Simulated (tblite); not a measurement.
Record of a relaxation.

Species: C5H16NOSi (charge +1).
SMILES with atom numbers: `[CH3:1][NH2+:2][CH2:3][O:4][Si:5]([CH3:6])([CH3:7])[CH3:8]` (hydrogens: H9, H10, H11 on C1; H12, H13 on N2; H14, H15 on C3; H16, H17, H18 on C6; H19, H20, H21 on C7; H22, H23, H24 on C8)

Computed with GFN2-xTB (tblite), gas phase: L-BFGS steps from a force-field or distance-geometry start until the largest atomic force falls under 0.01 eV/Å. 7 of its 180 geometries are shown.

Step 0: E = -738.7152 eV, largest atomic force 2.356 eV/Å
```
atom  x, y, z in Å  |  force x, y, z in eV/Å
C1      2.536    0.695   -0.275    1.251   0.873  -0.950
N2      1.928   -0.619   -0.265    1.485  -1.784  -0.305
C3      1.276   -0.943    0.996   -0.035  -0.007   2.356
O4      0.254   -0.073    1.308    0.757  -0.909  -0.542
Si5    -1.033    0.059    0.267   -1.240   1.238   0.132
C6     -0.923    1.743   -0.592    0.285   0.814   1.227
C7     -1.129   -1.173   -1.114   -0.926  -0.940  -1.582
C8     -2.703    0.067    1.109   -0.487  -0.086   0.696
H9      2.746    0.949   -1.349   -0.326   0.253   1.027
H10     3.530    0.588    0.200   -0.490   0.457   0.032
H11     1.943    1.463    0.248    0.176  -0.443  -0.419
H12     1.313   -0.809   -1.049   -0.660   0.208  -0.390
H13     2.737   -1.300   -0.352   -0.936   0.478  -0.156
H14     0.982   -2.014    1.049   -0.152   0.476  -0.339
H15     2.058   -0.808    1.781   -0.311  -0.027  -0.128
H16    -0.853    2.499    0.259    0.039  -0.635  -1.327
H17    -0.001    1.782   -1.188   -0.649   0.558  -0.103
H18    -1.843    1.985   -1.151    0.900  -0.156   0.137
H19    -2.224   -1.407   -1.267    1.159   0.178   0.149
H20    -0.829   -0.747   -2.108    0.047  -0.676   0.900
H21    -0.671   -2.142   -0.896    0.057   0.187  -0.411
H22    -3.422    0.382    0.314    0.400  -0.135   1.027
H23    -2.688    0.800    1.971   -0.440  -1.026  -1.008
H24    -3.000   -0.958    1.447    0.097   1.103  -0.023
```

Step 30: E = -739.6227 eV, largest atomic force 0.113 eV/Å
```
atom  x, y, z in Å  |  force x, y, z in eV/Å
C1      2.601    0.663   -0.282   -0.001  -0.033   0.004
N2      1.960   -0.669   -0.278    0.011  -0.028   0.094
C3      1.200   -0.928    1.027   -0.020  -0.001   0.034
O4      0.163   -0.083    1.126    0.034   0.003  -0.057
Si5    -1.202    0.137    0.123    0.077  -0.055   0.019
C6     -0.890    1.858   -0.619   -0.018   0.017  -0.007
C7     -1.106   -1.240   -1.212   -0.011   0.026   0.000
C8     -2.720    0.030    1.236   -0.010  -0.010   0.011
H9      2.871    0.957   -1.294   -0.007  -0.006   0.036
H10     3.499    0.643    0.334   -0.036   0.010   0.001
H11     1.899    1.383    0.138    0.024  -0.001  -0.054
H12     1.247   -0.726   -1.026    0.062   0.032   0.089
H13     2.662   -1.402   -0.422   -0.024   0.018  -0.055
H14     0.906   -1.989    1.010   -0.026   0.055  -0.002
H15     1.896   -0.748    1.859   -0.004  -0.037  -0.064
H16    -0.745    2.590    0.170   -0.012  -0.001   0.013
H17    -0.029    1.921   -1.280   -0.008  -0.028  -0.043
H18    -1.750    2.183   -1.193   -0.046   0.015  -0.022
H19    -2.109   -1.543   -1.501    0.054   0.031  -0.006
H20    -0.618   -0.920   -2.134   -0.012  -0.027   0.051
H21    -0.614   -2.141   -0.847   -0.056   0.034  -0.045
H22    -3.614    0.319    0.692   -0.016   0.011  -0.014
H23    -2.630    0.696    2.088    0.019   0.018   0.015
H24    -2.888   -0.971    1.624    0.024  -0.043   0.002
```

Step 60: E = -739.6612 eV, largest atomic force 0.052 eV/Å
```
atom  x, y, z in Å  |  force x, y, z in eV/Å
C1      2.671    0.615   -0.243    0.011  -0.003   0.001
N2      1.997   -0.699   -0.245    0.016   0.018   0.005
C3      1.165   -0.903    1.020    0.007   0.009  -0.016
O4      0.211    0.038    1.063   -0.005   0.031  -0.013
Si5    -1.203    0.189    0.118   -0.036   0.000  -0.004
C6     -1.016    1.892   -0.703   -0.012  -0.019   0.015
C7     -1.111   -1.166   -1.234    0.008   0.005  -0.004
C8     -2.648   -0.036    1.313    0.010  -0.001  -0.011
H9      3.132    0.811   -1.208   -0.001  -0.006  -0.011
H10     3.436    0.639    0.530    0.018  -0.025   0.004
H11     1.934    1.387   -0.025   -0.011  -0.019  -0.013
H12     1.319   -0.731   -1.024    0.014  -0.019   0.018
H13     2.679   -1.455   -0.357    0.011   0.005  -0.001
H14     0.770   -1.927    0.982   -0.003  -0.022  -0.031
H15     1.842   -0.801    1.876   -0.006   0.042   0.030
H16    -0.755    2.659    0.019   -0.009  -0.011   0.004
H17    -0.272    1.915   -1.497   -0.010   0.005   0.021
H18    -1.959    2.186   -1.152    0.008   0.015   0.014
H19    -2.088   -1.291   -1.688   -0.020  -0.001  -0.007
H20    -0.438   -0.917   -2.055    0.010   0.004  -0.020
H21    -0.831   -2.142   -0.845   -0.007  -0.007   0.022
H22    -3.596    0.213    0.846    0.032  -0.010  -0.002
H23    -2.534    0.605    2.184   -0.003  -0.016  -0.013
H24    -2.717   -1.062    1.668   -0.022   0.024   0.012
```

Step 90: E = -739.6731 eV, largest atomic force 0.046 eV/Å
```
atom  x, y, z in Å  |  force x, y, z in eV/Å
C1      2.781    0.559   -0.253    0.005  -0.007   0.005
N2      2.081   -0.740   -0.205   -0.004  -0.018   0.001
C3      1.154   -0.841    1.009   -0.018   0.006   0.020
O4      0.239    0.137    0.926    0.012  -0.014   0.003
Si5    -1.237    0.206    0.068    0.015  -0.022   0.037
C6     -1.148    1.943   -0.681    0.004   0.002   0.004
C7     -1.155   -1.153   -1.274    0.003   0.002  -0.020
C8     -2.626   -0.077    1.317   -0.015  -0.003   0.007
H9      3.306    0.677   -1.198   -0.008  -0.005   0.003
H10     3.498    0.620    0.564   -0.008   0.011  -0.002
H11     2.045    1.353   -0.140    0.019  -0.013   0.002
H12     1.465   -0.824   -1.027   -0.002   0.003  -0.009
H13     2.753   -1.513   -0.206    0.011  -0.003  -0.017
H14     0.730   -1.854    0.991   -0.010   0.038   0.017
H15     1.773   -0.707    1.905   -0.011   0.005  -0.022
H16    -0.835    2.669    0.064   -0.008   0.018  -0.003
H17    -0.466    2.016   -1.524    0.012   0.006  -0.013
H18    -2.125    2.248   -1.037   -0.009   0.009   0.000
H19    -2.099   -1.193   -1.807    0.012  -0.014  -0.007
H20    -0.390   -0.974   -2.031   -0.013   0.004  -0.008
H21    -0.996   -2.146   -0.859    0.003   0.016   0.006
H22    -3.596    0.141    0.880    0.010  -0.017  -0.002
H23    -2.509    0.573    2.180    0.005  -0.011  -0.003
H24    -2.655   -1.102    1.680   -0.004   0.009   0.002
```

Step 119: E = -739.6922 eV, largest atomic force 0.029 eV/Å
```
atom  x, y, z in Å  |  force x, y, z in eV/Å
C1      2.938    0.309   -0.309   -0.003  -0.005   0.008
N2      2.042   -0.846   -0.106   -0.018  -0.016   0.006
C3      1.095   -0.631    1.073   -0.003   0.002   0.008
O4      0.282    0.396    0.770   -0.015   0.010   0.011
Si5    -1.250    0.323    0.016    0.004  -0.015   0.010
C6     -1.373    2.086   -0.647   -0.008  -0.003   0.001
C7     -1.088   -1.007   -1.352    0.007   0.001  -0.012
C8     -2.532   -0.237    1.293   -0.002   0.007   0.007
H9      3.496    0.200   -1.235    0.008   0.007  -0.021
H10     3.636    0.386    0.523   -0.003   0.002   0.001
H11     2.334    1.214   -0.349   -0.007   0.015   0.001
H12     1.430   -0.946   -0.931   -0.006  -0.010   0.011
H13     2.588   -1.704    0.017    0.002  -0.018   0.000
H14     0.565   -1.579    1.234    0.019  -0.003   0.015
H15     1.708   -0.390    1.949    0.016   0.001  -0.012
H16    -1.106    2.813    0.114   -0.003  -0.009   0.012
H17    -0.729    2.256   -1.505    0.005  -0.001  -0.004
H18    -2.387    2.303   -0.962   -0.018  -0.002  -0.004
H19    -2.057   -1.180   -1.809    0.001   0.005  -0.029
H20    -0.421   -0.715   -2.161    0.016   0.015  -0.018
H21    -0.764   -1.971   -0.965   -0.002  -0.008   0.004
H22    -3.533   -0.223    0.876   -0.009   0.011  -0.013
H23    -2.538    0.413    2.164    0.013   0.007   0.005
H24    -2.347   -1.251    1.642    0.005   0.006   0.013
```

Step 149: E = -739.7020 eV, largest atomic force 0.022 eV/Å
```
atom  x, y, z in Å  |  force x, y, z in eV/Å
C1      2.958    0.161   -0.356   -0.003  -0.005  -0.011
N2      1.993   -0.908   -0.033    0.016   0.002  -0.001
C3      1.092   -0.519    1.135   -0.016   0.008   0.008
O4      0.292    0.485    0.731   -0.001  -0.007   0.004
Si5    -1.241    0.346   -0.011    0.017   0.009  -0.008
C6     -1.515    2.113   -0.613    0.006  -0.002   0.005
C7     -1.000   -0.909   -1.441    0.003   0.007   0.005
C8     -2.462   -0.293    1.288    0.002   0.005  -0.009
H9      3.496   -0.071   -1.272   -0.008  -0.002  -0.010
H10     3.672    0.274    0.458   -0.001  -0.009  -0.002
H11     2.413    1.095   -0.478   -0.011   0.012  -0.005
H12     1.352   -1.041   -0.833    0.006  -0.005   0.006
H13     2.484   -1.787    0.161    0.005   0.007   0.000
H14     0.546   -1.424    1.433   -0.003   0.012   0.009
H15     1.740   -0.185    1.954   -0.002  -0.002  -0.006
H16    -1.302    2.832    0.171    0.000   0.003   0.003
H17    -0.897    2.367   -1.470    0.007  -0.007   0.004
H18    -2.549    2.250   -0.911    0.004   0.004  -0.004
H19    -1.930   -1.039   -1.985   -0.009   0.013   0.008
H20    -0.273   -0.566   -2.177    0.010  -0.013  -0.001
H21    -0.716   -1.902   -1.096    0.000   0.000   0.003
H22    -3.468   -0.354    0.887   -0.010  -0.002   0.000
H23    -2.495    0.377    2.143   -0.008  -0.020  -0.005
H24    -2.203   -1.283    1.657   -0.003  -0.008   0.006
```

Step 179: E = -739.7099 eV, largest atomic force 0.010 eV/Å
```
atom  x, y, z in Å  |  force x, y, z in eV/Å
C1      2.877    0.080   -0.461   -0.002   0.000  -0.006
N2      1.938   -0.943    0.041    0.004   0.007   0.000
C3      1.118   -0.427    1.219    0.005  -0.003  -0.007
O4      0.302    0.545    0.772   -0.004   0.004  -0.001
Si5    -1.209    0.372    0.001    0.000   0.005   0.004
C6     -1.513    2.146   -0.564    0.005  -0.005  -0.001
C7     -0.922   -0.847   -1.454   -0.004   0.002   0.002
C8     -2.445   -0.366    1.232   -0.003  -0.007   0.000
H9      3.300   -0.225   -1.415    0.004  -0.003   0.001
H10     3.682    0.230    0.255   -0.006   0.004   0.005
H11     2.334    1.016   -0.586   -0.005  -0.005  -0.007
H12     1.242   -1.151   -0.697    0.002  -0.001   0.005
H13     2.442   -1.801    0.289    0.001  -0.001   0.005
H14     0.583   -1.288    1.641   -0.005  -0.005   0.002
H15     1.819   -0.023    1.958    0.003   0.000   0.002
H16    -1.412    2.844    0.261    0.000  -0.005   0.002
H17    -0.822    2.456   -1.342    0.001   0.003   0.001
H18    -2.516    2.251   -0.961    0.000  -0.002   0.000
H19    -1.820   -0.901   -2.061    0.000  -0.001   0.000
H20    -0.130   -0.527   -2.132   -0.003   0.003  -0.001
H21    -0.727   -1.868   -1.128    0.003   0.002  -0.001
H22    -3.432   -0.455    0.790   -0.004   0.003  -0.003
H23    -2.543    0.263    2.112    0.006   0.003   0.000
H24    -2.159   -1.359    1.572    0.001   0.002  -0.002
```

Question: Summarise the path.

Answer: The energy falls by 0.9947 eV from step 0 to step 179; nine tenths of that is first reached at step 25. It falls at every step. The largest force goes from 2.356 to 0.010 eV/Å. Among the bonds N2–C3 changes most, from 1.456 to 1.525 Å; the atoms move by 0.778 Å rms after alignment.

What follows is the cost of the whole relaxation. Hardware: one thread, Arm Neoverse V1 (aarch64) (shared host). Cost: 1.7 s.
